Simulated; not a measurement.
## Nudged elastic band run: BBrClFH2

Input:

```yaml
crystal:
  periodic: [false, false, false]
  atoms:
    - { symbol: B, position_ang: [-0.016956, 0.423343, -0.174171] }
    - { symbol: H, position_ang: [-0.044005, 0.6862, 1.008143] }
    - { symbol: Cl, position_ang: [1.482524, 0.525721, -1.08486] }
    - { symbol: F, position_ang: [-1.136323, 0.127413, -0.816488] }
    - { symbol: Br, position_ang: [0.321885, -2.73471, 1.109981] }
    - { symbol: H, position_ang: [0.545075, -2.039368, 2.346595] }
basis:
  gaussian: { orbitals: def2-SVP }
hamiltonian:
  xc: pbe
neb:
  order_check: false
  images: 9
  f_tol: 0.03
  max_iterations: 60
  final_atoms:
    - { symbol: B, position_ang: [0.0973578, -0.65856018, -0.65456923] }
    - { symbol: H, position_ang: [0.12619634, 0.3525563, 2.48498003] }
    - { symbol: Cl, position_ang: [1.49785778, 0.3146097, -1.05655858] }
    - { symbol: F, position_ang: [-1.09574186, -0.08810915, -0.6117869] }
    - { symbol: Br, position_ang: [0.24827932, -2.53211515, -0.28662201] }
    - { symbol: H, position_ang: [0.27825063, -0.39978252, 2.51375669] }
  initial_path:
    images:
      - { positions_ang: [[-0.016956, 0.423343, -0.174171], [-0.044005, 0.6862, 1.008143], [1.482524, 0.525721, -1.08486], [-1.136323, 0.127413, -0.816488], [0.321885, -2.73471, 1.109981], [0.545075, -2.039368, 2.346595]] }
      - { positions_ang: [[-0.01570126, 0.3420724, -0.13372465], [-0.03014876, 0.53821987, 1.11971783], [1.50161055, 0.43378019, -1.055501], [-1.14283374, 0.11048816, -0.77410061], [0.35847072, -2.62337723, 1.018784], [0.48080249, -1.81258439, 2.21402442]] }
      - { positions_ang: [[-0.01444651, 0.26080179, -0.09327829], [-0.01629253, 0.39023974, 1.23129266], [1.5206971, 0.34183938, -1.02614199], [-1.14934448, 0.09356332, -0.73171322], [0.39505644, -2.51204445, 0.927587], [0.41652999, -1.58580078, 2.08145384]] }
      - { positions_ang: [[-0.01319177, 0.17953119, -0.05283194], [-0.00243629, 0.2422596, 1.34286749], [1.53978366, 0.24989857, -0.99678299], [-1.15585523, 0.07663848, -0.68932582], [0.43164216, -2.40071168, 0.83638999], [0.35225748, -1.35901717, 1.94888326]] }
      - { positions_ang: [[-0.01193703, 0.09826058, -0.01238558], [0.01141994, 0.09427947, 1.45444232], [1.55887021, 0.15795777, -0.96742399], [-1.16236597, 0.05971364, -0.64693843], [0.46822788, -2.2893789, 0.74519299], [0.28798497, -1.13223356, 1.81631268]] }
      - { positions_ang: [[-0.01068229, 0.01698998, 0.02806077], [0.02527618, -0.05370066, 1.56601715], [1.57795676, 0.06601696, -0.93806498], [-1.16887671, 0.0427888, -0.60455104], [0.50481359, -2.17804613, 0.65399599], [0.22371247, -0.90544995, 1.6837421]] }
      - { positions_ang: [[0.01092573, -0.11812005, -0.10846523], [0.04546021, 0.02755073, 1.74980973], [1.56193696, 0.11573551, -0.9617637], [-1.15424974, 0.01660921, -0.60599821], [0.45350674, -2.24885993, 0.46587239], [0.2346201, -0.80431646, 1.84974502]] }
      - { positions_ang: [[0.03253375, -0.25323009, -0.24499123], [0.06564424, 0.10880213, 1.93360231], [1.54591717, 0.16545405, -0.98546242], [-1.13962277, -0.00957038, -0.60744538], [0.40219988, -2.31967374, 0.27774879], [0.24552773, -0.70318298, 2.01574794]] }
      - { positions_ang: [[0.05414176, -0.38834012, -0.38151723], [0.08582827, 0.19005352, 2.11739488], [1.52989737, 0.2151726, -1.00916114], [-1.1249958, -0.03574997, -0.60889255], [0.35089303, -2.39048754, 0.08962519], [0.25643537, -0.60204949, 2.18175085]] }
      - { positions_ang: [[0.07574978, -0.52345015, -0.51804323], [0.1060123, 0.27130491, 2.30118746], [1.51387758, 0.26489115, -1.03285986], [-1.11036883, -0.06192956, -0.61033972], [0.29958617, -2.46130134, -0.09849841], [0.267343, -0.500916, 2.34775377]] }
      - { positions_ang: [[0.0973578, -0.65856018, -0.65456923], [0.12619634, 0.3525563, 2.48498003], [1.49785778, 0.3146097, -1.05655858], [-1.09574186, -0.08810915, -0.6117869], [0.24827932, -2.53211515, -0.28662201], [0.27825063, -0.39978252, 2.51375669]] }
```

Run as:

```bash
$ dft run input.yaml --threads 2 --pin off --max-ram 3072MiB --backend cpu --events-out ev --progress --plain --runs-dir out
```

Output, in part (warnings, iteration lines):

```
NEB end point (image 0): max|allowed force component| = 1.923e-2 eV/Å (the criterion of neb.relax_end_points is 1.000e-2)
NEB end point (image 10): max|allowed force component| = 1.464e-2 eV/Å (the criterion of neb.relax_end_points is 1.000e-2)
NEB iter   1: max|band force component| = 3.951e0 eV/Å  barrier→ = 2.2637 eV  barrier← = 2.7516 eV  Δτ_max = 0.2000 Å  (279 SCF iters)
NEB iter   2: max|band force component| = 2.146e0 eV/Å  barrier→ = 1.2455 eV  barrier← = 1.7334 eV  Δτ_max = 0.2000 Å  (285 SCF iters)
NEB iter   3: max|band force component| = 2.407e0 eV/Å  barrier→ = 0.8702 eV  barrier← = 1.3581 eV  Δτ_max = 0.1018 Å  (277 SCF iters)
NEB iter   4: max|band force component| = 1.746e0 eV/Å  barrier→ = 0.7473 eV  barrier← = 1.2352 eV  Δτ_max = 0.0504 Å  (257 SCF iters)
NEB iter   5: max|band force component| = 1.102e0 eV/Å  barrier→ = 0.6720 eV  barrier← = 1.1599 eV  Δτ_max = 0.0503 Å  (244 SCF iters)
NEB iter   6: max|band force component| = 8.190e-1 eV/Å  barrier→ = 0.6260 eV  barrier← = 1.1139 eV  Δτ_max = 0.0250 Å  (241 SCF iters)
NEB iter   7: max|band force component| = 5.399e-1 eV/Å  barrier→ = 0.6101 eV  barrier← = 1.0981 eV  Δτ_max = 0.0253 Å  (239 SCF iters)
NEB iter   8: max|band force component| = 6.088e-1 eV/Å  barrier→ = 0.6084 eV  barrier← = 1.0963 eV  CI = image 5  Δτ_max = 0.0251 Å  (243 SCF iters)
NEB iter   9: max|band force component| = 6.926e-1 eV/Å  barrier→ = 0.6381 eV  barrier← = 1.1260 eV  CI = image 5  Δτ_max = 0.0125 Å  (244 SCF iters)
NEB iter  10: max|band force component| = 4.498e-1 eV/Å  barrier→ = 0.6499 eV  barrier← = 1.1378 eV  CI = image 5  Δτ_max = 0.0251 Å  (244 SCF iters)
NEB iter  11: max|band force component| = 3.646e-1 eV/Å  barrier→ = 0.6684 eV  barrier← = 1.1563 eV  CI = image 5  Δτ_max = 0.0251 Å  (241 SCF iters)
NEB iter  12: max|band force component| = 6.510e-1 eV/Å  barrier→ = 0.6808 eV  barrier← = 1.1687 eV  CI = image 5  Δτ_max = 0.0125 Å  (239 SCF iters)
NEB iter  13: max|band force component| = 2.189e-1 eV/Å  barrier→ = 0.6844 eV  barrier← = 1.1723 eV  CI = image 5  Δτ_max = 0.0250 Å  (247 SCF iters)
NEB iter  14: max|band force component| = 1.458e-1 eV/Å  barrier→ = 0.6861 eV  barrier← = 1.1740 eV  CI = image 5  Δτ_max = 0.0500 Å  (245 SCF iters)
NEB iter  15: max|band force component| = 2.210e-1 eV/Å  barrier→ = 0.6862 eV  barrier← = 1.1742 eV  CI = image 5  Δτ_max = 0.0250 Å  (247 SCF iters)
NEB iter  16: max|band force component| = 7.066e-2 eV/Å  barrier→ = 0.6862 eV  barrier← = 1.1741 eV  CI = image 5  Δτ_max = 0.0499 Å  (212 SCF iters)
NEB iter  17: max|band force component| = 1.183e0 eV/Å  barrier→ = 0.6862 eV  barrier← = 1.1741 eV  CI = image 5  Δτ_max = 0.0250 Å  (233 SCF iters)
NEB iter  18: max|band force component| = 4.403e-1 eV/Å  barrier→ = 0.6862 eV  barrier← = 1.1741 eV  CI = image 5  Δτ_max = 0.0503 Å  (224 SCF iters)
NEB iter  19: max|band force component| = 1.968e0 eV/Å  barrier→ = 0.6862 eV  barrier← = 1.1741 eV  CI = image 5  Δτ_max = 0.0251 Å  (226 SCF iters)
NEB iter  20: max|band force component| = 6.350e-1 eV/Å  barrier→ = 0.6862 eV  barrier← = 1.1741 eV  CI = image 5  Δτ_max = 0.0499 Å  (237 SCF iters)
NEB iter  21: max|band force component| = 1.606e-1 eV/Å  barrier→ = 0.6862 eV  barrier← = 1.1741 eV  CI = image 5  Δτ_max = 0.0988 Å  (219 SCF iters)
NEB iter  22: max|band force component| = 3.036e0 eV/Å  barrier→ = 0.6862 eV  barrier← = 1.1741 eV  CI = image 5  Δτ_max = 0.0503 Å  (218 SCF iters)
NEB iter  23: max|band force component| = 6.953e-1 eV/Å  barrier→ = 0.6862 eV  barrier← = 1.1741 eV  CI = image 5  Δτ_max = 0.0978 Å  (216 SCF iters)
NEB iter  24: max|band force component| = 2.204e0 eV/Å  barrier→ = 0.6862 eV  barrier← = 1.1741 eV  CI = image 5  Δτ_max = 0.0509 Å  (239 SCF iters)
NEB iter  25: max|band force component| = 1.604e0 eV/Å  barrier→ = 0.6862 eV  barrier← = 1.1741 eV  CI = image 5  Δτ_max = 0.0503 Å  (239 SCF iters)
NEB iter  26: max|band force component| = 3.568e-1 eV/Å  barrier→ = 0.6862 eV  barrier← = 1.1741 eV  CI = image 5  Δτ_max = 0.1003 Å  (221 SCF iters)
NEB iter  27: max|band force component| = 1.019e-1 eV/Å  barrier→ = 0.6862 eV  barrier← = 1.1741 eV  CI = image 5  Δτ_max = 0.2000 Å  (224 SCF iters)
NEB iter  28: max|band force component| = 4.458e0 eV/Å  barrier→ = 0.6862 eV  barrier← = 1.1741 eV  CI = image 5  Δτ_max = 0.0888 Å  (217 SCF iters)
NEB iter  29: max|band force component| = 1.254e0 eV/Å  barrier→ = 0.6862 eV  barrier← = 1.1741 eV  CI = image 5  Δτ_max = 0.1026 Å  (223 SCF iters)
NEB iter  30: max|band force component| = 3.132e-1 eV/Å  barrier→ = 0.6862 eV  barrier← = 1.1741 eV  CI = image 5  Δτ_max = 0.2000 Å  (206 SCF iters)
NEB iter  31: max|band force component| = 2.873e0 eV/Å  barrier→ = 0.6862 eV  barrier← = 1.1741 eV  CI = image 5  Δτ_max = 0.1017 Å  (242 SCF iters)
NEB iter  32: max|band force component| = 1.298e0 eV/Å  barrier→ = 0.6862 eV  barrier← = 1.1741 eV  CI = image 5  Δτ_max = 0.2000 Å  (237 SCF iters)
NEB iter  33: max|band force component| = 3.670e0 eV/Å  barrier→ = 0.6862 eV  barrier← = 1.1741 eV  CI = image 5  Δτ_max = 0.0991 Å  (246 SCF iters)
NEB iter  34: max|band force component| = 3.134e0 eV/Å  barrier→ = 0.6862 eV  barrier← = 1.1741 eV  CI = image 5  Δτ_max = 0.0505 Å  (237 SCF iters)
NEB iter  35: max|band force component| = 1.466e0 eV/Å  barrier→ = 0.6862 eV  barrier← = 1.1741 eV  CI = image 5  Δτ_max = 0.1005 Å  (227 SCF iters)
NEB iter  36: max|band force component| = 3.982e-1 eV/Å  barrier→ = 0.6862 eV  barrier← = 1.1741 eV  CI = image 5  Δτ_max = 0.1801 Å  (231 SCF iters)
NEB iter  37: max|band force component| = 3.838e-1 eV/Å  barrier→ = 0.6862 eV  barrier← = 1.1741 eV  CI = image 5  Δτ_max = 0.1969 Å  (230 SCF iters)
NEB iter  38: max|band force component| = 2.564e0 eV/Å  barrier→ = 0.6862 eV  barrier← = 1.1741 eV  CI = image 5  Δτ_max = 0.1039 Å  (246 SCF iters)
NEB iter  39: max|band force component| = 1.357e0 eV/Å  barrier→ = 0.6862 eV  barrier← = 1.1741 eV  CI = image 5  Δτ_max = 0.1983 Å  (253 SCF iters)
NEB iter  40: max|band force component| = 1.488e0 eV/Å  barrier→ = 0.6862 eV  barrier← = 1.1741 eV  CI = image 5  Δτ_max = 0.0999 Å  (257 SCF iters)
NEB iter  41: max|band force component| = 1.670e0 eV/Å  barrier→ = 0.6862 eV  barrier← = 1.1741 eV  CI = image 5  Δτ_max = 0.0497 Å  (225 SCF iters)
NEB iter  42: max|band force component| = 2.619e-1 eV/Å  barrier→ = 0.6862 eV  barrier← = 1.1741 eV  CI = image 5  Δτ_max = 0.0994 Å  (220 SCF iters)
NEB iter  43: max|band force component| = 1.426e-1 eV/Å  barrier→ = 0.6862 eV  barrier← = 1.1741 eV  CI = image 5  Δτ_max = 0.0997 Å  (216 SCF iters)
NEB iter  44: max|band force component| = 1.702e0 eV/Å  barrier→ = 0.6862 eV  barrier← = 1.1741 eV  CI = image 5  Δτ_max = 0.0503 Å  (229 SCF iters)
NEB iter  45: max|band force component| = 6.707e-1 eV/Å  barrier→ = 0.6862 eV  barrier← = 1.1741 eV  CI = image 5  Δτ_max = 0.1049 Å  (226 SCF iters)
NEB iter  46: max|band force component| = 2.458e0 eV/Å  barrier→ = 0.6862 eV  barrier← = 1.1741 eV  CI = image 5  Δτ_max = 0.0501 Å  (216 SCF iters)
NEB iter  47: max|band force component| = 1.569e0 eV/Å  barrier→ = 0.6862 eV  barrier← = 1.1741 eV  CI = image 5  Δτ_max = 0.0497 Å  (228 SCF iters)
NEB iter  48: max|band force component| = 3.466e-1 eV/Å  barrier→ = 0.6862 eV  barrier← = 1.1741 eV  CI = image 5  Δτ_max = 0.0966 Å  (226 SCF iters)
NEB iter  49: max|band force component| = 1.283e0 eV/Å  barrier→ = 0.6862 eV  barrier← = 1.1741 eV  CI = image 5  Δτ_max = 0.0498 Å  (206 SCF iters)
NEB iter  50: max|band force component| = 2.832e-1 eV/Å  barrier→ = 0.6862 eV  barrier← = 1.1741 eV  CI = image 5  Δτ_max = 0.0995 Å  (225 SCF iters)
NEB iter  51: max|band force component| = 9.809e-1 eV/Å  barrier→ = 0.6862 eV  barrier← = 1.1741 eV  CI = image 5  Δτ_max = 0.0494 Å  (224 SCF iters)
NEB iter  52: max|band force component| = 4.459e-1 eV/Å  barrier→ = 0.6862 eV  barrier← = 1.1741 eV  CI = image 5  Δτ_max = 0.0961 Å  (218 SCF iters)
NEB iter  53: max|band force component| = 6.095e-1 eV/Å  barrier→ = 0.6862 eV  barrier← = 1.1741 eV  CI = image 5  Δτ_max = 0.0500 Å  (222 SCF iters)
NEB iter  54: max|band force component| = 6.643e-1 eV/Å  barrier→ = 0.6862 eV  barrier← = 1.1741 eV  CI = image 5  Δτ_max = 0.0250 Å  (224 SCF iters)
NEB iter  55: max|band force component| = 5.136e-1 eV/Å  barrier→ = 0.6862 eV  barrier← = 1.1741 eV  CI = image 5  Δτ_max = 0.0250 Å  (208 SCF iters)
NEB iter  56: max|band force component| = 2.458e-1 eV/Å  barrier→ = 0.6862 eV  barrier← = 1.1741 eV  CI = image 5  Δτ_max = 0.0250 Å  (213 SCF iters)
NEB iter  57: max|band force component| = 1.157e0 eV/Å  barrier→ = 0.6862 eV  barrier← = 1.1741 eV  CI = image 5  Δτ_max = 0.0125 Å  (204 SCF iters)
NEB iter  58: max|band force component| = 4.512e-1 eV/Å  barrier→ = 0.6862 eV  barrier← = 1.1741 eV  CI = image 5  Δτ_max = 0.0251 Å  (204 SCF iters)
NEB iter  59: max|band force component| = 1.867e-1 eV/Å  barrier→ = 0.6862 eV  barrier← = 1.1741 eV  CI = image 5  Δτ_max = 0.0501 Å  (202 SCF iters)
NEB iter  60: max|band force component| = 2.263e0 eV/Å  barrier→ = 0.6862 eV  barrier← = 1.1741 eV  CI = image 5  Δτ_max = 0.0250 Å  (185 SCF iters)
Error: NEB band did not converge after 60 iterations: max|band force component| = 2.26e0 eV/Å (threshold 3.0e-2); raise `neb.max_iterations` in a new run, which can start from the last band evaluated (`neb.initial_path`, with `crystal.atoms` and `neb.final_atoms` set to its first and last images), …
```

The run ended unconverged. The band didn't meet its force threshold, so its energies are provisional: the largest band force was still 2.26 eV/Å, and over the last iterations the top stayed at 0.69 eV. The orbitals stay closed-shell, which can raise the energy where a bond breaks towards radicals; this wasn't checked here.

Final band (atoms are numbered from 1 in the order of the input):

```json
{"image": "0", "path coordinate (Å)": "0.00", "energy (kJ/mol)": "0.0", "B1–H2 (Å)": "1.21", "Br5–H6 (Å)": "1.44", "B1–Br5 (Å)": "3.43"}
{"image": "1", "path coordinate (Å)": "0.49", "energy (kJ/mol)": "0.8", "B1–H2 (Å)": "1.21", "Br5–H6 (Å)": "1.44", "B1–Br5 (Å)": "3.47"}
{"image": "2", "path coordinate (Å)": "0.98", "energy (kJ/mol)": "11.5", "B1–H2 (Å)": "1.20", "Br5–H6 (Å)": "1.43", "B1–Br5 (Å)": "3.48"}
{"image": "3", "path coordinate (Å)": "1.44", "energy (kJ/mol)": "8.6", "B1–H2 (Å)": "1.22", "Br5–H6 (Å)": "1.45", "B1–Br5 (Å)": "3.14"}
{"image": "4", "path coordinate (Å)": "1.91", "energy (kJ/mol)": "31.9", "B1–H2 (Å)": "1.23", "Br5–H6 (Å)": "1.49", "B1–Br5 (Å)": "2.71"}
{"image": "5", "path coordinate (Å)": "2.37", "energy (kJ/mol)": "66.2", "B1–H2 (Å)": "1.32", "Br5–H6 (Å)": "1.71", "B1–Br5 (Å)": "2.30"}
{"image": "6", "path coordinate (Å)": "2.84", "energy (kJ/mol)": "25.5", "B1–H2 (Å)": "1.62", "Br5–H6 (Å)": "2.11", "B1–Br5 (Å)": "2.04"}
{"image": "7", "path coordinate (Å)": "3.30", "energy (kJ/mol)": "-17.6", "B1–H2 (Å)": "2.08", "Br5–H6 (Å)": "2.48", "B1–Br5 (Å)": "1.95"}
{"image": "8", "path coordinate (Å)": "3.77", "energy (kJ/mol)": "-38.8", "B1–H2 (Å)": "2.51", "Br5–H6 (Å)": "2.86", "B1–Br5 (Å)": "1.92"}
{"image": "9", "path coordinate (Å)": "4.23", "energy (kJ/mol)": "-45.8", "B1–H2 (Å)": "2.90", "Br5–H6 (Å)": "3.27", "B1–Br5 (Å)": "1.92"}
{"image": "10", "path coordinate (Å)": "4.69", "energy (kJ/mol)": "-47.1", "B1–H2 (Å)": "3.30", "Br5–H6 (Å)": "3.52", "B1–Br5 (Å)": "1.92"}
```

The run took 8.5 min on 2 threads of Arm Neoverse V2, with other jobs on the host, peak memory 0.13 GiB.
